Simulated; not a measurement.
Nudged elastic band run: C$_{2}$H$_{5}$FSeZn

The input (input.yaml):

```yaml
crystal:
  periodic: [false, false, false]
  atoms:
    - { symbol: C, position_ang: [-1.015222, -0.052964, -0.08553] }
    - { symbol: C, position_ang: [0.057293, -1.124172, -0.221344] }
    - { symbol: Se, position_ang: [1.691301, -0.814965, 0.891779] }
    - { symbol: Zn, position_ang: [1.669069, 1.440119, 0.533944] }
    - { symbol: F, position_ang: [1.516799, 3.15502, 0.197283] }
    - { symbol: H, position_ang: [-1.914232, -0.325313, -0.664779] }
    - { symbol: H, position_ang: [-0.67409, 0.925353, -0.472298] }
    - { symbol: H, position_ang: [-1.314939, 0.085486, 0.964602] }
    - { symbol: H, position_ang: [0.38359, -1.240302, -1.264258] }
    - { symbol: H, position_ang: [-0.31637, -2.099463, 0.123602] }
basis:
  gaussian: { orbitals: def2-SVP }
hamiltonian:
  xc: b3lyp
  dispersion: d4
neb:
  order_check: false
  images: 7
  f_tol: 0.05
  max_iterations: 34
  final_atoms:
    - { symbol: C, position_ang: [-1.1848035, 0.01750986, 0.28732667] }
    - { symbol: C, position_ang: [-0.44899148, -1.2611124, 0.08723256] }
    - { symbol: Se, position_ang: [0.64066016, -2.0434337, 1.25109283] }
    - { symbol: Zn, position_ang: [1.9708386, 1.22313916, -0.52531467] }
    - { symbol: F, position_ang: [0.63230666, 2.38715127, -0.481283] }
    - { symbol: H, position_ang: [-2.24597508, -0.11985635, 0.00916867] }
    - { symbol: H, position_ang: [-0.79789045, 0.82459607, -0.36458134] }
    - { symbol: H, position_ang: [-1.11600605, 0.3703485, 1.32583339] }
    - { symbol: H, position_ang: [3.10647653, 0.2214359, -0.6465914] }
    - { symbol: H, position_ang: [-0.4734164, -1.67097932, -0.9398827] }
  initial_path:
    images:
      - { positions_ang: [[-1.015222, -0.052964, -0.08553], [0.057293, -1.124172, -0.221344], [1.691301, -0.814965, 0.891779], [1.669069, 1.440119, 0.533944], [1.516799, 3.15502, 0.197283], [-1.914232, -0.325313, -0.664779], [-0.67409, 0.925353, -0.472298], [-1.314939, 0.085486, 0.964602], [0.38359, -1.240302, -1.264258], [-0.31637, -2.099463, 0.123602]] }
      - { positions_ang: [[-1.00502324, -0.08066462, -0.01605994], [0.10096341, -1.06993025, -0.20463378], [1.43315459, -1.1377847, 0.9889931], [1.58487778, 1.67110948, 0.44572664], [1.55854179, 2.93009706, -0.0820276], [-1.88784489, -0.32369881, -0.64520843], [-0.70210072, 0.93647264, -0.3083553], [-1.32943838, -0.03779047, 1.01462121], [0.55542558, -0.98757159, -1.01794444], [-0.22535692, -1.95143974, -0.17211047]] }
      - { positions_ang: [[-0.99482448, -0.10836525, 0.05341013], [0.14463382, -1.0156885, -0.18792355], [1.17500817, -1.46060441, 1.0862072], [1.50068655, 1.90209997, 0.35750928], [1.60028458, 2.70517412, -0.36133819], [-1.86145778, -0.32208463, -0.62563787], [-0.73011144, 0.94759229, -0.1444126], [-1.34393776, -0.16106695, 1.06464042], [0.72726117, -0.73484117, -0.77163088], [-0.13434383, -1.80341647, -0.46782293]] }
      - { positions_ang: [[-0.98462572, -0.13606587, 0.12288019], [0.18830423, -0.96144675, -0.17121333], [0.91686176, -1.78342411, 1.18342131], [1.41649533, 2.13309045, 0.26929191], [1.64202737, 2.48025117, -0.64064879], [-1.83507067, -0.32047044, -0.6060673], [-0.75812216, 0.95871193, 0.0195301], [-1.35843715, -0.28434342, 1.11465963], [0.89909675, -0.48211076, -0.52531732], [-0.04333075, -1.65539321, -0.7635354]] }
      - { positions_ang: [[-0.97442696, -0.16376649, 0.19235026], [0.23197464, -0.907205, -0.15450311], [0.65871535, -2.10624382, 1.28063541], [1.33230411, 2.36408093, 0.18107455], [1.68377016, 2.25532823, -0.91995938], [-1.80868356, -0.31885625, -0.58649674], [-0.78613287, 0.96983158, 0.1834728], [-1.37293653, -0.40761989, 1.16467883], [1.07093234, -0.22938034, -0.27900377], [0.04768233, -1.50736995, -1.05924787]] }
      - { positions_ang: [[-1.0270211, -0.1184474, 0.21609436], [0.06173311, -0.99568185, -0.09406919], [0.65420155, -2.09054129, 1.27324976], [1.49193773, 2.07884549, 0.00447724], [1.42090428, 2.28828399, -0.81029029], [-1.91800644, -0.26910628, -0.43758038], [-0.78907227, 0.9335227, 0.04645927], [-1.30870391, -0.21312779, 1.20496747], [1.57981839, -0.11667628, -0.37090067], [-0.08259235, -1.54827229, -1.02940658]] }
      - { positions_ang: [[-1.07961523, -0.07312831, 0.23983846], [-0.10850842, -1.0841587, -0.03363527], [0.64968776, -2.07483876, 1.26586412], [1.65157135, 1.79361005, -0.17212006], [1.15803841, 2.32123975, -0.70062119], [-2.02732932, -0.2193563, -0.28866403], [-0.79201166, 0.89721382, -0.09055427], [-1.24447129, -0.0186357, 1.24525611], [2.08870443, -0.00397222, -0.46279758], [-0.21286704, -1.58917463, -0.99956528]] }
      - { positions_ang: [[-1.13220936, -0.02780923, 0.26358256], [-0.27874995, -1.17263555, 0.02679864], [0.64517396, -2.05913623, 1.25847847], [1.81120497, 1.5083746, -0.34871737], [0.89517253, 2.35419551, -0.5909521], [-2.1366522, -0.16960632, -0.13974768], [-0.79495105, 0.86090495, -0.2275678], [-1.18023867, 0.1758564, 1.28554475], [2.59759048, 0.10873184, -0.55469449], [-0.34314172, -1.63007698, -0.96972399]] }
      - { positions_ang: [[-1.1848035, 0.01750986, 0.28732667], [-0.44899148, -1.2611124, 0.08723256], [0.64066016, -2.0434337, 1.25109283], [1.9708386, 1.22313916, -0.52531467], [0.63230666, 2.38715127, -0.481283], [-2.24597508, -0.11985635, 0.00916867], [-0.79789045, 0.82459607, -0.36458134], [-1.11600605, 0.3703485, 1.32583339], [3.10647653, 0.2214359, -0.6465914], [-0.4734164, -1.67097932, -0.9398827]] }
```

Launched with:

```bash
$ dft run input.yaml --threads 2 --pin off --max-ram 3072MiB --backend cpu --events-out ev --progress --plain --runs-dir out
```

Output, in part (warnings, iteration lines):

```
NEB end point (image 0): max|allowed force component| = 6.381e-3 eV/Å (the criterion of neb.relax_end_points is 1.000e-2)
WARN: NEB end point (image 8): max|allowed force component| = 6.612e-1 eV/Å (the criterion of neb.relax_end_points is 1.000e-2). That is over neb.f_tol: it is no minimum, so the barrier can be far off. Relax it first
NEB iter   1: max|band force component| = 4.057e2 eV/Å  barrier→ = 93.1914 eV  barrier← = 91.1017 eV  Δτ_max = 0.1992 Å  (435 SCF iters)
NEB iter   2: max|band force component| = 2.062e2 eV/Å  barrier→ = 49.5833 eV  barrier← = 47.4937 eV  Δτ_max = 0.1996 Å  (322 SCF iters)
NEB iter   3: max|band force component| = 8.586e1 eV/Å  barrier→ = 23.0308 eV  barrier← = 20.9411 eV  Δτ_max = 0.2000 Å  (281 SCF iters)
NEB iter   4: max|band force component| = 4.087e1 eV/Å  barrier→ = 11.9203 eV  barrier← = 9.8306 eV  Δτ_max = 0.2000 Å  (263 SCF iters)
NEB iter   5: max|band force component| = 1.783e1 eV/Å  barrier→ = 6.4474 eV  barrier← = 4.3578 eV  Δτ_max = 0.2000 Å  (266 SCF iters)
NEB iter   6: max|band force component| = 9.981e0 eV/Å  barrier→ = 4.3546 eV  barrier← = 2.2649 eV  Δτ_max = 0.2000 Å  (264 SCF iters)
NEB iter   7: max|band force component| = 3.778e0 eV/Å  barrier→ = 3.8377 eV  barrier← = 1.7481 eV  Δτ_max = 0.1995 Å  (252 SCF iters)
NEB iter   8: max|band force component| = 2.291e0 eV/Å  barrier→ = 3.8644 eV  barrier← = 1.7747 eV  Δτ_max = 0.2000 Å  (254 SCF iters)
NEB iter   9: max|band force component| = 3.515e0 eV/Å  barrier→ = 3.6645 eV  barrier← = 1.5748 eV  Δτ_max = 0.1047 Å  (257 SCF iters)
NEB iter  10: max|band force component| = 1.221e0 eV/Å  barrier→ = 3.6028 eV  barrier← = 1.5131 eV  Δτ_max = 0.2000 Å  (247 SCF iters)
NEB iter  11: max|band force component| = 1.941e0 eV/Å  barrier→ = 3.4154 eV  barrier← = 1.3257 eV  Δτ_max = 0.1002 Å  (256 SCF iters)
NEB iter  12: max|band force component| = 8.115e-1 eV/Å  barrier→ = 3.3328 eV  barrier← = 1.2432 eV  Δτ_max = 0.2000 Å  (245 SCF iters)
NEB iter  13: max|band force component| = 9.164e-1 eV/Å  barrier→ = 3.1053 eV  barrier← = 1.0156 eV  Δτ_max = 0.1026 Å  (241 SCF iters)
NEB iter  14: max|band force component| = 4.299e-1 eV/Å  barrier→ = 3.0113 eV  barrier← = 0.9216 eV  CI = image 4  Δτ_max = 0.1007 Å  (248 SCF iters)
NEB iter  15: max|band force component| = 5.671e-1 eV/Å  barrier→ = 3.0686 eV  barrier← = 0.9789 eV  CI = image 4  Δτ_max = 0.0507 Å  (245 SCF iters)
NEB iter  16: max|band force component| = 6.397e-1 eV/Å  barrier→ = 3.0951 eV  barrier← = 1.0054 eV  CI = image 4  Δτ_max = 0.1002 Å  (235 SCF iters)
NEB iter  17: max|band force component| = 1.186e0 eV/Å  barrier→ = 3.2425 eV  barrier← = 1.1528 eV  CI = image 4  Δτ_max = 0.2000 Å  (241 SCF iters)
NEB iter  18: max|band force component| = 1.224e0 eV/Å  barrier→ = 3.3955 eV  barrier← = 1.3058 eV  CI = image 4  Δτ_max = 0.1961 Å  (246 SCF iters)
NEB iter  19: max|band force component| = 1.936e0 eV/Å  barrier→ = 3.5782 eV  barrier← = 1.4886 eV  CI = image 4  Δτ_max = 0.2000 Å  (248 SCF iters)
NEB iter  20: max|band force component| = 1.915e0 eV/Å  barrier→ = 3.7178 eV  barrier← = 1.6281 eV  CI = image 4  Δτ_max = 0.1005 Å  (247 SCF iters)
NEB iter  21: max|band force component| = 1.595e0 eV/Å  barrier→ = 3.7464 eV  barrier← = 1.6567 eV  CI = image 4  Δτ_max = 0.1996 Å  (255 SCF iters)
NEB iter  22: max|band force component| = 1.244e0 eV/Å  barrier→ = 3.8641 eV  barrier← = 1.7744 eV  CI = image 4  Δτ_max = 0.1015 Å  (258 SCF iters)
NEB iter  23: max|band force component| = 9.707e-1 eV/Å  barrier→ = 3.8353 eV  barrier← = 1.7457 eV  CI = image 4  Δτ_max = 0.2000 Å  (255 SCF iters)
NEB iter  24: max|band force component| = 7.131e-1 eV/Å  barrier→ = 3.8401 eV  barrier← = 1.7505 eV  CI = image 4  Δτ_max = 0.1992 Å  (260 SCF iters)
NEB iter  25: max|band force component| = 6.553e-1 eV/Å  barrier→ = 3.8758 eV  barrier← = 1.7861 eV  CI = image 4  Δτ_max = 0.2000 Å  (261 SCF iters)
NEB iter  26: max|band force component| = 7.972e-1 eV/Å  barrier→ = 3.8312 eV  barrier← = 1.7415 eV  CI = image 4  Δτ_max = 0.2000 Å  (252 SCF iters)
NEB iter  27: max|band force component| = 9.023e-1 eV/Å  barrier→ = 3.8034 eV  barrier← = 1.7137 eV  CI = image 4  Δτ_max = 0.2000 Å  (260 SCF iters)
NEB iter  28: max|band force component| = 7.028e-1 eV/Å  barrier→ = 3.7853 eV  barrier← = 1.6956 eV  CI = image 4  Δτ_max = 0.1974 Å  (260 SCF iters)
NEB iter  29: max|band force component| = 6.746e-1 eV/Å  barrier→ = 3.8492 eV  barrier← = 1.7595 eV  CI = image 4  Δτ_max = 0.2000 Å  (261 SCF iters)
NEB iter  30: max|band force component| = 4.893e-1 eV/Å  barrier→ = 3.8988 eV  barrier← = 1.8091 eV  CI = image 4  Δτ_max = 0.2000 Å  (265 SCF iters)
NEB iter  31: max|band force component| = 5.185e-1 eV/Å  barrier→ = 3.9196 eV  barrier← = 1.8299 eV  CI = image 4  Δτ_max = 0.1033 Å  (273 SCF iters)
NEB iter  32: max|band force component| = 5.087e-1 eV/Å  barrier→ = 3.9367 eV  barrier← = 1.8470 eV  CI = image 4  Δτ_max = 0.1003 Å  (257 SCF iters)
NEB iter  33: max|band force component| = 4.749e-1 eV/Å  barrier→ = 3.9506 eV  barrier← = 1.8609 eV  CI = image 4  Δτ_max = 0.1001 Å  (264 SCF iters)
NEB iter  34: max|band force component| = 5.288e-1 eV/Å  barrier→ = 3.9531 eV  barrier← = 1.8634 eV  CI = image 4  Δτ_max = 0.0989 Å  (260 SCF iters)
Error: NEB band did not converge after 34 iterations: max|band force component| = 5.29e-1 eV/Å (threshold 5.0e-2); raise `neb.max_iterations` in a new run, which can start from the last band evaluated (`neb.initial_path`, with `crystal.atoms` and `neb.final_atoms` set to its first and last images), …
```

It did not converge within its limit. The band didn't meet its force threshold, so its energies are provisional: the largest band force was still 0.53 eV/Å, and over the last iterations the top moved between 3.94 and 3.95 eV. Neighbouring images lie up to 2.0 Å apart, so the band is torn or far too coarse. The end points aren't both relaxed to the band's threshold either. Inner images lie below an end point, which means an intermediate or an end that isn't the lowest structure nearby. The orbitals stay closed-shell, which can raise the energy where a bond breaks towards radicals; this wasn't checked here.

Final band (atoms are numbered from 1 in the order of the input):

```
image  path coordinate (Å)  energy (eV)  C2–H9 (Å)  Se3–Zn4 (Å)  Zn4–H9 (Å)  dihedral H8–C1–C2–H10 (°)
    0                 0.00         0.00       1.10         2.28        3.47                         62
    1                 1.22         0.04       1.10         2.28        3.05                         59
    2                 2.44         0.71       1.10         2.51        2.45                         68
    3                 3.66         3.38       1.10         3.82        2.61                         87
    4                 4.88         3.95       1.10         4.89        2.96                        106
    5                 6.90         2.37       2.65         4.85        1.52                        166
    6                 8.93         2.09       3.53         4.23        1.50                        175
    7                10.96         1.89       4.17         3.10        1.49                        179
    8                12.98         2.09       3.92         3.95        1.52                       -180
```

Run time: 20 min on 2 threads of Arm Neoverse V2 (shared host), peak memory 0.44 GiB.
